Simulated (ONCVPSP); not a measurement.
## Pseudopotential generation for platinum: ONCV, revPBE, fully relativistic.

The input file (ONCVPSP 4.0.1):

```
# ATOM AND REFERENCE CONFIGURATION
# atsym  z   nc   nv     iexc    psfile
  Pt 78.00   12    1  -102130      upf
#
#   n    l    f
    1    0    2.00
    2    0    2.00
    2    1    6.00
    3    0    2.00
    3    1    6.00
    3    2   10.00
    4    0    2.00
    4    1    6.00
    4    2   10.00
    4    3   14.00
    5    0    2.00
    5    1    6.00
    5    2    8.50
#
# PSEUDOPOTENTIAL AND OPTIMIZATION
# lmax
    3
#
#   l,   rc,      ep,       ncon, nbas, qcut
    0    2.35    0.20    4    8    2.20
    1    2.50    0.17    4    7    3.70
    2    2.45    0.00    4    9    7.60
    3    2.60    0.04    5   10    4.40
#
# LOCAL POTENTIAL
# lloc, lpopt,  rc(5),   dvloc0
    4    5    2.20    1.00
#
# VANDERBILT-KLEINMAN-BYLANDER PROJECTORs
# l, nproj, debl
    0    2    2.60
    1    2    1.00
    2    2    2.10
    3    2    1.20
#
# MODEL CORE CHARGE
# icmod, fcfact, rcfact
    0    0.00    0.00
#
# LOG DERIVATIVE ANALYSIS
# epsh1, epsh2, depsh
   -2.00    5.00    0.02
#
# OUTPUT GRID
# rlmax, drl
    6.00    0.01
#
# TEST CONFIGURATIONS
# ncnf
    4
# nvcnf
#   n    l    f
    2
    5    2    9.00
    6    0    1.00
#
    1
    5    2    9.00
#
    1
    5    2    8.00
#
    1
    5    2   10.00
#
```

Command:

```bash
oncvpspr.x < Pt.dat > Pt.out
```

The program printed (shortened: citation, most of the input echo, consistency checks and plot data are left out):

```
ONCVPSP  (Optimized Norm-Conservinng Vanderbilt PSeudopotential)
relativistic version 4.0.1

#   n    l    f        energy (Ha)
    1    0    2.00    -2.8786052D+03
    2    0    2.00    -5.0572185D+02
    2    1    6.00    -4.2107944D+02    -4.8462441D+02
    3    0    2.00    -1.1918000D+02
    3    1    6.00    -9.5762952D+01    -1.0973231D+02
    3    2   10.00    -7.7065962D+01    -8.0076186D+01
    4    0    2.00    -2.6022443D+01
    4    1    6.00    -1.8691020D+01    -2.2017086D+01
    4    2   10.00    -1.1524315D+01    -1.2142769D+01
    4    3   14.00    -3.0348064D+00    -3.1617171D+00
    5    0    2.00    -4.2558317D+00
    5    1    6.00    -2.4328499D+00    -2.9810695D+00
    5    2    8.50    -7.0777939D-01    -7.6061374D-01

Reference configufation results
  iterations    25
  all-electron total energy (Ha)   -1.84464924D+04

Begin loop to  construct optimized pseudo wave functions
and semi-local pseudopoentials for all angular momenta

WARNING wellstate: moderately localized bound state found for n= 6 l=  0
WARNING scattering state with energy  0.05000000
WARNING will be used for the first projector

   Wellstate for l =  0  n =  7 kap= -1
     eigenvalue =   0.0500
     asymptotic potential =   0.5500
     half-point radius =  4.9675

   Wellstate for l =  0  n =  9 kap= -1
     eigenvalue =   2.6500
     asymptotic potential =   3.1500
     half-point radius =  4.4991

Calculating optimized projector #   1

 for l=   0

    Fraction of norm inside rc  0.164376
    Optimizing pswf for qcut=   2.21 a_B^-1,  ecut=   2.43 Ha
    Residual kinetic energy error=  2.39D-02 Ha

    Energy error per electron        Cutoff
         Ha          eV             Ha
         0.01000     0.27211        3.64
         0.00100     0.02721       25.62
         0.00010     0.00272       32.26
         0.00001     0.00027       40.95

Calculating optimized projector #   2

 for l=   0

    Fraction of norm inside rc  0.087957
    Optimizing pswf for qcut=   2.21 a_B^-1,  ecut=   2.43 Ha
    Residual kinetic energy error=  2.56D-01 Ha

    Energy error per electron        Cutoff
         Ha          eV             Ha
         0.01000     0.27211        9.62
         0.00100     0.02721       30.66
         0.00010     0.00272       38.77
         0.00001     0.00027       43.15

WARNING wellstate: moderately localized bound state found for n= 6 l=  1
WARNING scattering state with energy  0.05000000
WARNING will be used for the first projector

   Wellstate for l =  1  n =  7 kap= -2
     eigenvalue =   0.0500
     asymptotic potential =   0.5500
     half-point radius =  7.2612

   Wellstate for l =  1  n =  8 kap= -2
     eigenvalue =   1.0500
     asymptotic potential =   1.5500
     half-point radius =  5.4428

Calculating optimized projector #   1

 for l=   1

    Fraction of norm inside rc  0.144700
    Optimizing pswf for qcut=   3.70 a_B^-1,  ecut=   6.84 Ha
    Residual kinetic energy error=  2.17D-05 Ha

    Energy error per electron        Cutoff
         Ha          eV             Ha
         0.01000     0.27211        2.34
         0.00100     0.02721        4.32
         0.00010     0.00272        5.61
         0.00001     0.00027       18.28

Calculating optimized projector #   2

 for l=   1

    Fraction of norm inside rc  0.131661
    Optimizing pswf for qcut=   3.70 a_B^-1,  ecut=   6.84 Ha
    Residual kinetic energy error=  2.68D-03 Ha

    Energy error per electron        Cutoff
         Ha          eV             Ha
         0.01000     0.27211        3.96
         0.00100     0.02721       16.78
         0.00010     0.00272       30.88
         0.00001     0.00027       35.60

   Wellstate for l =  1  n =  6 kap=  1
     eigenvalue =   0.1700

   Wellstate for l =  1  n =  8 kap=  1
     eigenvalue =   0.6032

Calculating optimized projector #   1

 for l=   1

    Fraction of norm inside rc  0.311566
    Optimizing pswf for qcut=   3.70 a_B^-1,  ecut=   6.84 Ha
    Residual kinetic energy error=  2.88D-05 Ha

    Energy error per electron        Cutoff
         Ha          eV             Ha
         0.01000     0.27211        2.38
         0.00100     0.02721        4.80
         0.00010     0.00272        6.26
         0.00001     0.00027        8.63

Calculating optimized projector #   2

 for l=   1

    Fraction of norm inside rc  0.130852
    Optimizing pswf for qcut=   3.70 a_B^-1,  ecut=   6.84 Ha
    Residual kinetic energy error=  9.24D-04 Ha

    Energy error per electron        Cutoff
         Ha          eV             Ha
         0.01000     0.27211        4.14
         0.00100     0.02721        7.05
         0.00010     0.00272       29.28
         0.00001     0.00027       34.61

   Wellstate for l =  2  n =  7 kap= -3
     eigenvalue =   1.3922
     asymptotic potential =   1.8922
     half-point radius =  4.0077

Calculating optimized projector #   1

 for l=   2

    Fraction of norm inside rc  0.887483
    Optimizing pswf for qcut=   7.59 a_B^-1,  ecut=  28.84 Ha
    Residual kinetic energy error=  2.50D-09 Ha

    Energy error per electron        Cutoff
         Ha          eV             Ha
         0.01000     0.27211       13.20
         0.00100     0.02721       16.87
         0.00010     0.00272       19.89
         0.00001     0.00027       22.42

Calculating optimized projector #   2

 for l=   2

    Fraction of norm inside rc  0.210300
    Optimizing pswf for qcut=   7.59 a_B^-1,  ecut=  28.84 Ha
    Residual kinetic energy error=  2.39D-08 Ha

    Energy error per electron        Cutoff
         Ha          eV             Ha
         0.01000     0.27211       13.31
         0.00100     0.02721       17.37
         0.00010     0.00272       20.91
         0.00001     0.00027       23.71

   Wellstate for l =  2  n =  7 kap=  2
     eigenvalue =   1.3394

Calculating optimized projector #   1

 for l=   2

    Fraction of norm inside rc  0.906232
    Optimizing pswf for qcut=   7.59 a_B^-1,  ecut=  28.84 Ha
    Residual kinetic energy error=  3.14D-09 Ha

    Energy error per electron        Cutoff
         Ha          eV             Ha
         0.01000     0.27211       13.60
         0.00100     0.02721       17.24
         0.00010     0.00272       20.24
         0.00001     0.00027       22.69

Calculating optimized projector #   2

 for l=   2

    Fraction of norm inside rc  0.219523
    Optimizing pswf for qcut=   7.59 a_B^-1,  ecut=  28.84 Ha
    Residual kinetic energy error=  3.38D-08 Ha

    Energy error per electron        Cutoff
         Ha          eV             Ha
         0.01000     0.27211       13.72
         0.00100     0.02721       17.81
         0.00010     0.00272       21.26
         0.00001     0.00027       24.06

   Wellstate for l =  3  n =  5 kap= -4
     eigenvalue =   0.0400
     asymptotic potential =   0.5400
     half-point radius =  7.3123

   Wellstate for l =  3  n =  7 kap= -4
     eigenvalue =   1.2400
     asymptotic potential =   1.7400
     half-point radius =  5.7635

Calculating optimized projector #   1

 for l=   3

    Fraction of norm inside rc  0.069789
    Optimizing pswf for qcut=   4.40 a_B^-1,  ecut=   9.70 Ha
    Residual kinetic energy error=  7.05D-05 Ha

    Energy error per electron        Cutoff
         Ha          eV             Ha
         0.01000     0.27211        3.29
         0.00100     0.02721        6.49
         0.00010     0.00272        9.32
         0.00001     0.00027       36.45

Calculating optimized projector #   2

 for l=   3

    Fraction of norm inside rc  0.200789
    Optimizing pswf for qcut=   4.40 a_B^-1,  ecut=   9.70 Ha
    Residual kinetic energy error=  4.86D-03 Ha

    Energy error per electron        Cutoff
         Ha          eV             Ha
         0.01000     0.27211        8.72
         0.00100     0.02721       12.07
         0.00010     0.00272       34.89
         0.00001     0.00027       68.64

   Wellstate for l =  3  n =  5 kap=  3
     eigenvalue =   0.0400

   Wellstate for l =  3  n =  7 kap=  3
     eigenvalue =   1.2398

Calculating optimized projector #   1

 for l=   3

    Fraction of norm inside rc  0.070544
    Optimizing pswf for qcut=   4.40 a_B^-1,  ecut=   9.70 Ha
    Residual kinetic energy error=  7.54D-05 Ha

    Energy error per electron        Cutoff
         Ha          eV             Ha
         0.01000     0.27211        3.35
         0.00100     0.02721        6.56
         0.00010     0.00272        9.40
         0.00001     0.00027       37.43

Calculating optimized projector #   2

 for l=   3

    Fraction of norm inside rc  0.201459
    Optimizing pswf for qcut=   4.40 a_B^-1,  ecut=   9.70 Ha
    Residual kinetic energy error=  5.20D-03 Ha

    Energy error per electron        Cutoff
         Ha          eV             Ha
         0.01000     0.27211        8.80
         0.00100     0.02721       12.19
         0.00010     0.00272       37.04
         0.00001     0.00027       68.89

Construct Vanderbilt / Kleinmman-Bylander projectors

B matrix Hermiticity error, ll=  0  kap= -1
   1   2   -1.1588D-04

  Orthonormal projector coefficients  6.1844E+00  2.2221E+00

B matrix Hermiticity error, ll=  1  kap= -2
   1   2    3.9348D-05

  Orthonormal projector coefficients  3.7739E+00  9.3723E-01

B matrix Hermiticity error, ll=  1  kap=  1
   1   2   -7.1641D-05

  Orthonormal projector coefficients  2.5465E+00  4.3910E-01

B matrix Hermiticity error, ll=  2  kap= -3
   1   2   -2.0834D-04

  Orthonormal projector coefficients -3.0190E+00 -7.7995E-01

B matrix Hermiticity error, ll=  2  kap=  2
   1   2   -2.2210D-04

  Orthonormal projector coefficients -3.2286E+00 -8.5974E-01

B matrix Hermiticity error, ll=  3  kap= -4
   1   2   -1.9825D-05

  Orthonormal projector coefficients -2.4844E+00 -7.9592E-01

B matrix Hermiticity error, ll=  3  kap=  3
   1   2   -1.9788D-05

  Orthonormal projector coefficients -2.4983E+00 -8.0871E-01

 Orthonormal scalar projector coefficients, l =  1
  3.2749E+00  8.0779E-01  5.2829E-02  3.8546E-04

 Orthonormal spin-orbit projector coefficients, l =  1
  1.3088E+00 -3.2913E-01  1.7359E-01 -2.8818E-03

 Orthonormal scalar projector coefficients, l =  2
 -3.1025E+00 -8.1209E-01 -8.6663E-05 -1.5481E-06

 Orthonormal spin-orbit projector coefficients, l =  2
  9.1936E-02  2.5172E-02 -1.2997E-03 -4.9946E-05

 Orthonormal scalar projector coefficients, l =  3
 -2.4903E+00 -8.0144E-01 -1.5970E-05 -2.4801E-07

 Orthonormal spin-orbit projector coefficients, l =  3
  9.0030E-03 -3.4338E-03  2.0705E-03 -1.3722E-05

Pseudoatom total energy  -25.364740

Diagnostic tests using Vanderbilt-Kleinman-Bylander pseudopotentials
  relativistic with J = L +/- 1/2 projectors

   l  kap   rcore       rmatch      e in        delta e    norm test   slope test

run_diag_r: lschvkbbe ERROR   1   0  -1  60  5.00000092E-02 -4.99999175E-03
   0  -1   2.3536946   2.4251578   0.0500000  -0.0550000   0.2457119   0.2839668
run_diag_r: lschvkbbe ERROR   2   0  -1  60  2.65000001E+00  2.33500001E+00
   0  -1   2.3536946   2.4251578   2.6500000  -0.3150000   0.3297280   0.2028435

   1  -2   2.5137836   2.5901075   0.0500000   0.0000028   1.0000955   1.0000955
   1   1   2.5137836   2.5901075  -0.3968425   0.0000014   1.0000713   1.0000713
   1  -2   2.5137836   2.5901075   1.0500000   0.0000014   1.0002026   1.0002026
   1   1   2.5137836   2.5901075   1.0071300   0.0000003   1.0002064   1.0002064

   2  -3   2.4543470   2.5288663  -0.7077794  -0.0000015   1.0001065   1.0001170
   2   2   2.4543470   2.5288663  -0.7606137  -0.0000005   1.0001205   1.0001205
   2  -3   2.4543470   2.5288663   1.3922206   0.0000192   1.0001048   1.0001048
   2   2   2.4543470   2.5288663   1.3750597   0.0000190   1.0001026   1.0001026

   3  -4   2.6056482   2.6847613   0.0400000   0.0000042   1.0000299   1.0000299
   3   3   2.6056482   2.6847613   0.0397883   0.0000059   1.0000308   1.0000308
   3  -4   2.6056482   2.6847613   1.2400000  -0.0000004   1.0001570   1.0001570
   3   3   2.6056482   2.6847613   1.2374046  -0.0000003   1.0001552   1.0001552

Diagnostic tests using Vanderbilt-Kleinman-Bylander pseudopotentials
  relativistic with scalar and spin-orbit non-local projectors

   l  kap   rcore       rmatch      e in        delta e    norm test   slope test

run_diag_r: lschvkbbe ERROR   1   0  -1  60  5.00000092E-02 -4.99999175E-03
   0  -1   2.3536946   2.4251578   0.0500000  -0.0550000   0.2457119   0.2839668
run_diag_r: lschvkbbe ERROR   2   0  -1  60  2.65000001E+00  2.33500001E+00
   0  -1   2.3536946   2.4251578   2.6500000  -0.3150000   0.3297280   0.2028435

   1  -2   2.5137836   2.5901075   0.0500000   0.0000014   1.0000952   1.0000952
   1   1   2.5137836   2.5901075  -0.3968425  -0.0000000   1.0000710   1.0000710
   1  -2   2.5137836   2.5901075   1.0500000   0.0000009   1.0002020   1.0002020
   1   1   2.5137836   2.5901075   1.0071300   0.0000002   1.0002060   1.0002060

   2  -3   2.4543470   2.5288663  -0.7077794   0.0000128   1.0001117   1.0001422
   2   2   2.4543470   2.5288663  -0.7606137   0.0000019   1.0001172   1.0001202
   2  -3   2.4543470   2.5288663   1.3922206   0.0000368   1.0000980   1.0000980
   2   2   2.4543470   2.5288663   1.3750597   0.0000160   1.0001008   1.0001008

   3  -4   2.6056482   2.6847613   0.0400000   0.0000078   1.0000294   1.0000294
   3   3   2.6056482   2.6847613   0.0397883   0.0000096   1.0000303   1.0000303
   3  -4   2.6056482   2.6847613   1.2400000   0.0000026   1.0001587   1.0001587
   3   3   2.6056482   2.6847613   1.2374046   0.0000025   1.0001569   1.0001569

Ghost test for J = L + 1/2

 Testing for bound ghosts
   n   l    E NL Schr. Eq   E Basis Diag.   E Cutoff

   1   0       -0.634715       -0.634038     48.07

   2   1       -0.366452       -0.361584     34.89

   3   2       -0.707781       -0.707761     73.80

   4   3       -0.081833        0.005017     89.48

 Testing for highly-localized positive-energy ghosts
       l    <radius>/rc     E Basis Diag.   E Cutoff

       0        0.295861        3.414828     48.07  WARNING - GHOST(+)

Ghost test for J = L - 1/2

 Testing for bound ghosts
   n   l    E NL Schr. Eq   E Basis Diag.   E Cutoff

   1   0       -0.634715       -0.634038     48.07

   2   1       -0.409396       -0.406744     34.89

   3   2       -0.760614       -0.760601     73.80

   4   3       -0.081848        0.004858     89.48

 Testing for highly-localized positive-energy ghosts
       l    <radius>/rc     E Basis Diag.   E Cutoff

       0        0.295861        3.414828     48.07  WARNING - GHOST(+)

       1        0.967474        3.075218     34.89  WARNING - GHOST(+)

Test configuration 0

   n   l kap    f        eae           eps        diff
   1   0  -1  2.0000-2878.60517640
   2   0  -1  2.0000 -505.72185235
   2   1  -2  4.0000 -421.07943838
   2   1   1  2.0000 -484.62440758
   3   0  -1  2.0000 -119.18000008
   3   1  -2  4.0000  -95.76295242
   3   1   1  2.0000 -109.73231194
   3   2  -3  6.0000  -77.06596236
   3   2   2  4.0000  -80.07618588
   4   0  -1  2.0000  -26.02244284
   4   1  -2  4.0000  -18.69102007
   4   1   1  2.0000  -22.01708644
   4   2  -3  6.0000  -11.52431451
   4   2   2  4.0000  -12.14276924
   4   3  -4  8.0000   -3.03480643
   4   3   3  6.0000   -3.16171711
   5   0  -1  2.0000   -4.25583171
   5   1  -2  4.0000   -2.43284991
   5   1   1  2.0000   -2.98106949
   5   2  -3  5.1000   -0.70777939   -0.70778089   -1.49E-06
   5   2   2  3.4000   -0.76061374   -0.76061422   -4.78E-07

    Total energies and differences
      AE_ref= -1.84464924E+04  AE_tst= -1.84464924E+04  dif=  0.00E+00
      PS_ref= -2.53647396E+01  PS_tst= -2.53647396E+01  dif=  1.22E-11
      PSP excitation error= -1.22E-11

Test configuration 1

   n   l kap    f        eae           eps        diff
   1   0  -1  2.0000-2878.07639596
   2   0  -1  2.0000 -505.19578089
   2   1  -2  4.0000 -420.55336536
   2   1   1  2.0000 -484.09813643
   3   0  -1  2.0000 -118.65369149
   3   1  -2  4.0000  -95.23663614
   3   1   1  2.0000 -109.20600954
   3   2  -3  6.0000  -76.53981965
   3   2   2  4.0000  -79.55005897
   4   0  -1  2.0000  -25.49585504
   4   1  -2  4.0000  -18.16446712
   4   1   1  2.0000  -21.49051533
   4   2  -3  6.0000  -10.99785898
   4   2   2  4.0000  -11.61630189
   4   3  -4  8.0000   -2.50838447
   4   3   3  6.0000   -2.63529239
   5   0  -1  2.0000   -3.72923905
   5   1  -2  4.0000   -1.90723887
   5   1   1  2.0000   -2.45473280
   5   2  -3  5.4000   -0.20509040   -0.20546824   -3.78E-04
   5   2   2  3.6000   -0.25389069   -0.25416140   -2.71E-04
   6   0  -1  1.0000   -0.20481748   -0.20777520   -2.96E-03

    Total energies and differences
      AE_ref= -1.84464924E+04  AE_tst= -1.84471389E+04  dif= -6.46E-01
      PS_ref= -2.53647396E+01  PS_tst= -2.60139841E+01  dif= -6.49E-01
      PSP excitation error=  2.76E-03

Test configuration 2

   n   l kap    f        eae           eps        diff
   1   0  -1  2.0000-2878.37832590
   2   0  -1  2.0000 -505.49435752
   2   1  -2  4.0000 -420.85195133
   2   1   1  2.0000 -484.39696311
   3   0  -1  2.0000 -118.95283883
   3   1  -2  4.0000  -95.53580032
   3   1   1  2.0000 -109.50513615
   3   2  -3  6.0000  -76.83872248
   3   2   2  4.0000  -79.84893318
   4   0  -1  2.0000  -25.79544795
   4   1  -2  4.0000  -18.46402473
   4   1   1  2.0000  -21.79008798
   4   2  -3  6.0000  -11.29730002
   4   2   2  4.0000  -11.91575400
   4   3  -4  8.0000   -2.80791727
   4   3   3  6.0000   -2.93481398
   5   0  -1  2.0000   -4.03053363
   5   1  -2  4.0000   -2.21096861
   5   1   1  2.0000   -2.75718829
   5   2  -3  5.4000   -0.50322580   -0.50315112    7.47E-05
   5   2   2  3.6000   -0.55362676   -0.55350911    1.18E-04

    Total energies and differences
      AE_ref= -1.84464924E+04  AE_tst= -1.84468048E+04  dif= -3.12E-01
      PS_ref= -2.53647396E+01  PS_tst= -2.56771743E+01  dif= -3.12E-01
      PSP excitation error= -3.79E-05

Test configuration 3

   n   l kap    f        eae           eps        diff
   1   0  -1  2.0000-2878.84969935
   2   0  -1  2.0000 -505.96716967
   2   1  -2  4.0000 -421.32475373
   2   1   1  2.0000 -484.86968037
   3   0  -1  2.0000 -119.42466600
   3   1  -2  4.0000  -96.00760146
   3   1   1  2.0000 -109.97701057
   3   2  -3  6.0000  -77.31075689
   3   2   2  4.0000  -80.32100451
   4   0  -1  2.0000  -26.26672983
   4   1  -2  4.0000  -18.93528557
   4   1   1  2.0000  -22.26137672
   4   2  -3  6.0000  -11.76858715
   4   2   2  4.0000  -12.38705129
   4   3  -4  8.0000   -3.27884675
   4   3   3  6.0000   -3.40578241
   5   0  -1  2.0000   -4.49726222
   5   1  -2  4.0000   -2.66981311
   5   1   1  2.0000   -3.22062042
   5   2  -3  4.8000   -0.92584833   -0.92630639   -4.58E-04
   5   2   2  3.2000   -0.98117353   -0.98167159   -4.98E-04

    Total energies and differences
      AE_ref= -1.84464924E+04  AE_tst= -1.84460737E+04  dif=  4.19E-01
      PS_ref= -2.53647396E+01  PS_tst= -2.49459434E+01  dif=  4.19E-01
      PSP excitation error= -1.03E-04

Test configuration 4

   n   l kap    f        eae           eps        diff
   1   0  -1  2.0000-2877.98837691
   2   0  -1  2.0000 -505.10362711
   2   1  -2  4.0000 -420.46124447
   2   1   1  2.0000 -484.00632689
   3   0  -1  2.0000 -118.56204483
   3   1  -2  4.0000  -95.14500622
   3   1   1  2.0000 -109.11435378
   3   2  -3  6.0000  -76.44789590
   3   2   2  4.0000  -79.45810733
   4   0  -1  2.0000  -25.40450857
   4   1  -2  4.0000  -18.07303968
   4   1   1  2.0000  -21.39914186
   4   2  -3  6.0000  -10.90625827
   4   2   2  4.0000  -11.52472847
   4   3  -4  8.0000   -2.41687569
   4   3   3  6.0000   -2.54377070
   5   0  -1  2.0000   -3.64017849
   5   1  -2  4.0000   -1.82431950
   5   1   1  2.0000   -2.36831580
   5   2  -3  6.0000   -0.14459215   -0.14506449   -4.72E-04
   5   2   2  4.0000   -0.19036627   -0.19072864   -3.62E-04

    Total energies and differences
      AE_ref= -1.84464924E+04  AE_tst= -1.84471416E+04  dif= -6.49E-01
      PS_ref= -2.53647396E+01  PS_tst= -2.60140427E+01  dif= -6.49E-01
      PSP excitation error=  8.78E-05
```

The run took about 13 s on one core of a shared server CPU.
